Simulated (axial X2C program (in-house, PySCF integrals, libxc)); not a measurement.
# Levels of TsF⁺ by electron attachment to TsF²⁺ (EOM-EA-CCSD)

Calculated with an in-house all-electron X2C program for linear molecules (integrals from PySCF): two-component X2C with atomic mean-field Coulomb and Gaunt terms, Gaussian nuclei, basis Ts dyall-acv3z, F dyall-av3z with contracted cores.

R = 2.132 Å (near the PBE0 minimum at charge 1 of the determinant lowest at the starting distance; the state shown can have its own minimum elsewhere).

Hartree–Fock spinors of TsF²⁺ (one of each Kramers pair; a window near the gap, which can cut inner shells):

```tsv
ω	occupied	ε (eV)	character
1/2	yes	-27.32	93% F p, 2% Ts p, 2% Ts f
3/2	yes	-27.08	93% F p, 3% Ts p, 2% Ts f
1/2	yes	-26.48	75% F p, 20% Ts p
3/2	no	-14.42	91% Ts p, 5% F p
1/2	no	-12.77	70% Ts p, 12% F p, 7% Ts d
1/2	no	-8.71	73% Ts s, 8% Ts d, 7% Ts p
1/2	no	-7.06	65% Ts p, 32% Ts d, 2% F p
3/2	no	-6.63	99% Ts d
5/2	no	-6.20	99% Ts d
```

Levels of TsF⁺ obtained by attaching an electron to TsF²⁺:

```
  Ω  binding energy (eV)  above lowest (cm⁻¹)                  attached spinor  one-particle weight
3/2               14.923                    0                        91% Ts pπ                 0.98
1/2               13.188                13997   52% Ts pσ, 19% Ts pπ, 11% F pσ                 0.97
1/2                9.042                47431     74% Ts sσ, 7% F sσ, 7% Ts dσ                 0.99
1/2                7.257                61831  50% Ts pπ, 19% Ts dπ, 15% Ts pσ                 0.99
3/2                6.933                64443                        96% Ts dδ                 0.98
5/2                6.487                68042                        99% Ts dδ                 0.98
3/2                6.206                70307             66% Ts dπ, 26% Ts pπ                 0.66
```

This point took 23 s on 1 thread of Arm Neoverse N1 (shared host).

Reference electrons by ω block (each with its −ω partner): 1/2: 34, 3/2: 18, 5/2: 8, 7/2: 2. 12 electrons of TsF²⁺ correlated (inner shells frozen), 92 natural virtual spinors (a truncated set); levels can be off by some tenths of an eV. Roots sought by Ω: (1/2: 5, 3/2: 4, 5/2: 2, 7/2: 1); the list ends where they run out and leaves out roots under 60 % one-particle weight. The solver can skip a root, and states that need a further excitation, which the method places far too high, are missing though they may lie low or lowest. T1 of the reference 0.034 (Lee–Taylor). The reference was not checked to be the lowest state of its species. Number of frozen shells: Ts 6 s, 5 p, 4 d, 2 f; F 1 s. Large amplitudes in the reference (orbital relaxation or multireference character) lower the reliability.
